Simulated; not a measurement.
Problem. The curium ion Cm3+, [Rn] 5f7. Calculated with a radial shooting solver on a logarithmic mesh with Libxc functionals: non-relativistic Kohn-Sham, exchange-only LDA, spin-polarised, spherical densities, point nucleus. Every spin shell is full or empty, so the densities are truly spherical. Functionals are evaluated on that one density, not self-consistently. Rank these orbital-free kinetic functionals by their error against the exact value of the orbitals, and give that value: Thomas-Fermi, TF + vW, TF + vW/9, TF + vW/5, revAPBEK, Thakkar, Pearson, PG1, DePristo-Kress, Ernzerhof.

Solution. Exact: 28375.3 hartree. From best to worst, with 100 (|E| - |E exact|)/|E exact| (equal figures are ties): revAPBEK +0.18, DePristo-Kress -0.19, Ernzerhof -0.45, TF + vW/9 -0.64, Pearson -0.77, Thakkar -0.82, TF + vW/5 +2.32, Thomas-Fermi -4.34, PG1 +11.57, TF + vW +28.94.

Timing: the run behind this took 0.34 s of wall time on one thread (processor not recorded).
